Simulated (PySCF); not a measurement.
Two-component Hartree-Fock for Fm³⁺ (fermium, charge +3)

Start: [Rn] 5f11; 5f5/2 filled at m_j = -5/2, -3/2, -1/2, +1/2, +3/2, +5/2; 5f7/2 filled at m_j = -1/2, +1/2, +3/2, +5/2, +7/2. Calculated with PySCF 2.14 in dyall-v2z (26s23p17d12f2g, 282 functions): generalised Hartree-Fock with the X2C-1e Hamiltonian and a Gaussian nucleus; one run each with spin-orbit coupling (SO) switched off, then screened by Boettger's factors.

| spinor shell | electrons | ε, spin-free (eV) | ε, screened SO (eV) | weight of nominal j (screened SO) | rms radius, screened SO (bohr) |
| --- | --- | --- | --- | --- | --- |
| 1s1/2 | 2 | -142936.3 | -142797.8 | 1.000 | 0.0134 |
| 2s1/2 | 2 | -27833.3 | -27788.6 | 1.000 | 0.0543 |
| 2p1/2 | 2 | -22469.7 | -26857.3 | 1.000 | 0.0451 |
| 2p3/2 | 4 | -22469.7 | -21017.7 | 1.000 | 0.0557 |
| 3s1/2 | 2 | -7328.1 | -7313.2 | 1.000 | 0.139 |
| 3p1/2 | 2 | -5853.1 | -6887.2 | 1.000 | 0.131 |
| 3p3/2 | 4 | -5853.1 | -5498.3 | 1.000 | 0.152 |
| 3d3/2 | 4 | -4689.4 | -4845.6 | 1.000 | 0.132 |
| 3d5/2 | 6 | -4689.4 | -4576.4 | 1.000 | 0.137 |
| 4s1/2 | 2 | -2026.4 | -2021.2 | 1.000 | 0.297 |
| 4p1/2 | 2 | -1539.8 | -1822.6 | 1.000 | 0.295 |
| 4p3/2 | 4 | -1539.8 | -1440.8 | 1.000 | 0.334 |
| 4d3/2 | 4 | -1090.0 | -1129.7 | 1.000 | 0.330 |
| 4d5/2 | 6 | -1090.0 | -1060.0 | 1.000 | 0.341 |
| 4f5/2 | 6 | -639.45 | -648.14 | 1.000 | 0.325 |
| 4f7/2 | 8 | -639.45 | -628.45 | 1.000 | 0.330 |
| 5s1/2 | 2 | -505.86 | -504.25 | 1.000 | 0.605 |
| 5p1/2 | 2 | -347.82 | -420.86 | 1.000 | 0.625 |
| 5p3/2 | 4 | -347.82 | -321.81 | 1.000 | 0.707 |
| 5d3/2 | 4 | -188.61 | -198.95 | 0.991 | 0.781 |
| 5d5/2 | 6 | -188.61 | -180.52 | 0.994 | 0.808 |
| 6s1/2 | 2 | -100.92 | -100.69 | 1.000 | 1.33 |
| 6p1/2 | 2 | -59.745 | -73.220 | 0.998 | 1.46 |
| 5f5/2 | 6 | -43.639 | -44.597 | 0.909 | 1.13 |
| 5f7/2 | 5 | -43.639 | -41.852 | 0.918 | 1.17 |

(1) Where does 6p3/2 lie, and what is the 6p spin-orbit splitting (screened SO)?

```
   quantity     spin-free   screened SO
E (hartree)  -34683.54382  -34838.74760
        M_J          15/2          15/2
       ⟨J²⟩        63.758        63.759
       ⟨L²⟩        42.005        43.939
       ⟨S²⟩         3.753         4.114
```

Each row is a mean over spinors that exchange with the open shell spreads, by up to 11.040 eV (5d5/2).

Breit and QED terms are absent; they matter most for the inner s and p1/2 levels.

Densities and radii are taken from the X2C orbitals without a picture-change correction, which distorts them close to the nucleus.

Without spin-orbit coupling the j labels of p, d and f shells carry no meaning; the spin-free column gives the mean over the occupied spinors of each nl shell.

## Answers

(1) At -55.276 eV, 17.944 eV above 6p1/2.

Time and hardware: of two timed runs behind this, the shorter took 56 s of wall time and the longer 3.1 min, on 8 threads of Intel Xeon Platinum 8259CL. The hosts were shared with other jobs, which can slow a run. Work shared with other runs, such as the integrals, isn't counted.
